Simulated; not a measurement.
Reactions of `COB(C)[SeH]`.

Isolated molecules relaxed with PBE0-D4/def2-TZVP; ΔE leaves out vibrations. CCSD(T)/CBS adds triple-zeta CCSD(T) − MP2 to the extrapolated MP2 energy (def2 sets, frozen cores). This one scheme is used for every species, atoms too. Double bonds are as drawn, so ΔE can hold a change between cis and trans. Functionals use def2-TZVPP. B3LYP here is the variant with VWN-RPA as its local correlation; programs differ in this. No spin–orbit coupling; open shells (•) take unrestricted orbitals. Spin–orbit coupling would lower the free atoms: a little for B, C, O; clearly for Se. def2 core potentials past Kr. Bonds to Bi, Ga, Se are less sure, by a few kJ/mol each and by 10 to 20 or more in all where they break to atoms, as the def2 sets lack core-valence functions. Scalar relativity is left out up to krypton. Each species was taken in one conformer, which may not be the lowest. Close contacts that the SMILES don't draw, and that count in the energies: Se···B 2.25 Å in `B[SiH](F)[SeH]`.

```tsv
reaction	CCSD(T)/CBS(def2) (eV)
`COB(C)[SeH]` + `C/C=C\F` → `C/C=C(\F)[SeH]` + `CBOC`	1.18
`COB(C)[SeH]` + `B[SiH](N)F` → `B[SiH](F)[SeH]` + `COB(C)N`	?
`COB(C)[SeH]` + `NBF` → `NB(F)[SeH]` + `CBOC`	0.24
`COB(C)[SeH]` + `ClC1BC1` → `C[C@@H]1B[C@H]1Cl` + `CB(O)[SeH]`	-0.46
`COB(C)[SeH]` + `[Cl][Bi]([Cl])[Cl]` → `CB(Cl)[SeH]` + `C[O][Bi]([Cl])[Cl]`	?
`COB(C)[SeH]` + `O=C([SiH3])S` → `COB(C)S` + `O=C([SiH3])[SeH]`	?
`COB(C)[SeH]` + `[OH][GaH][F]` → `COB(C)O` + `[F][GaH][SeH]`	-1.09
`COB(C)[SeH]` + `NCB(N)O` → `NCB(O)[SeH]` + `COB(C)N`	0.31
`COB(C)[SeH]` → B• + 2 C• + 7 H• + O• + Se•	47.37
`COB(C)[SeH]` + `C[O][Al]([Cl])[Cl]` → `COB(C)OC` + `[Cl][Al]([Cl])[SeH]`	-0.52
```

Question: Fill in the missing values. (An estimate is asked.)

Answer: Computed: `COB(C)[SeH]` + `B[SiH](N)F` → `B[SiH](F)[SeH]` + `COB(C)N`: -0.49 eV; `COB(C)[SeH]` + `[Cl][Bi]([Cl])[Cl]` → `CB(Cl)[SeH]` + `C[O][Bi]([Cl])[Cl]`: +1.01 eV; `COB(C)[SeH]` + `O=C([SiH3])S` → `COB(C)S` + `O=C([SiH3])[SeH]`: -0.01 eV.

Largest T1 diagnostic: 0.017, for `O=C([SiH3])S`.

Wall-clock times of runs on species here (4 to 15 atoms): PBE0-D4/def2-TZVPP single point (26 runs), 0.45 to 12 s each on 2 to 4 threads, plus one NVIDIA H100 GPU for one of the runs; PBE0-D4/def2-TZVP vibrational analysis (17 runs), 11 s to 3.2 min each on 2 to 4 threads. They ran on various AMD EPYC, Arm Neoverse and Intel Xeon processors (where recorded). Some hosts and some GPUs were shared, so the times are rough. The program was a development build.
